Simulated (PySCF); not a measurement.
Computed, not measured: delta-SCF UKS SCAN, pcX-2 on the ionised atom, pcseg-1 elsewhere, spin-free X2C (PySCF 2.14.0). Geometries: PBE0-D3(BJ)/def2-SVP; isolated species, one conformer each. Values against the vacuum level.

Question: Rank by computed C 1s binding energy, lowest first.
A. C4 in `[CH2:1]=[C:2]([CH3:3])[CH2:4][O:5][B:6]([CH3:7])[O:8][CH3:9]`
B. C4 in `[CH3:1][CH2:2][CH2:3][C:4]#[O+:5]`
C. C2 in `[CH3:1][CH2:2]/[CH:3]=[CH:4]/[B:5]([O:6][CH3:7])[O:8][CH3:9]`
D. C2 in `[CH3:1]/[CH:2]=[C:3](/[CH3:4])[O-:5]`

Answer: D (283.26 eV), C (290.58 eV), A (291.88 eV), B (302.63 eV).

From the lowest up, the atoms are bonded to: C (double bond), C and H in a species of charge -1 (283.26); 2 C and 2 H (290.58); O, C and 2 H (291.88); O (triple bond) and C in a species of charge +1 (302.63).

Question: Rank by computed O 1s binding energy, lowest first.
A. Oxygen in `CCCC#[O+]`
B. Oxygen in `C/C=C(/C)[O-]`
C. O5 in `[CH2:1]=[C:2]([CH3:3])[CH2:4][O:5][B:6]([CH3:7])[O:8][CH3:9]`
D. Oxygen in `N[Si](O)(O)P`

Answer: B (529.69 eV), C (538.07 eV), D (538.53 eV), A (548.22 eV).

From the lowest up, the atoms are bonded to: C in a species of charge -1 (529.69); C and B (538.07); H and Si (538.53); C (triple bond) in a species of charge +1 (548.22).

1 of these hole states is spin-contaminated (⟨S²⟩ 0.99, against 0.75; counted from 0.85) and less certain. The basis sets have no added diffuse functions, a weakness for anions.

Timing: 5 timed runs behind this (inputs of 11 to 22 atoms) took 32 s to 6 min of wall time each (median 71 s), on one thread of Arm Neoverse N1 (where recorded). Some hosts were shared, so the times are rough.
